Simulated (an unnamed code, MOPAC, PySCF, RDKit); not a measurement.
Complex: H2O (SMILES O) (first 3 atoms) with C3H6O (SMILES CC(C)=O); geometry from B3LYP-D3(BJ)/def2-TZVP.
(charge 0, multiplicity 1):
```xyz
13

O     -0.717     0.585     0.451
H     -0.625    -0.067     1.168
H     -0.588     0.095    -0.366
C      0.319     1.271     3.542
C      0.158    -0.219     3.710
C      0.516    -0.796     5.057
O     -0.246    -0.932     2.813
H      1.264     1.608     3.973
H      0.251     1.554     2.494
H     -0.479     1.771     4.099
H      0.212    -1.838     5.115
H      1.597    -0.724     5.203
H      0.050    -0.219     5.859
```

Counterpoise-corrected where a basis set is named; no monomer relaxation. Rows marked so take none.

Rows in 6-31G* carry no dispersion term and start afresh at each structure (6-31G* with six Cartesian d functions). The state that PM6 reach isn't checked.

Codes used: unnamed code (Gaussian orbitals); MOPAC for PM6 (differences of heats of formation); PySCF for 6-31G* rows; RDKit for the force fields. Each number belongs to the level named beside it.

Task: One of these levels gives -6.35 kcal/mol for the interaction energy. Name it.
A. MMFF94
B. PM6
C. revPBE/def2-TZVPPD
D. HF/6-31G* (no counterpoise)

Result: D, HF/6-31G* (no counterpoise). The others give -5.07 (MMFF94), -5.52 (PM6), -3.92 (revPBE/def2-TZVPPD)

The unnamed code is a program for electronic structure.
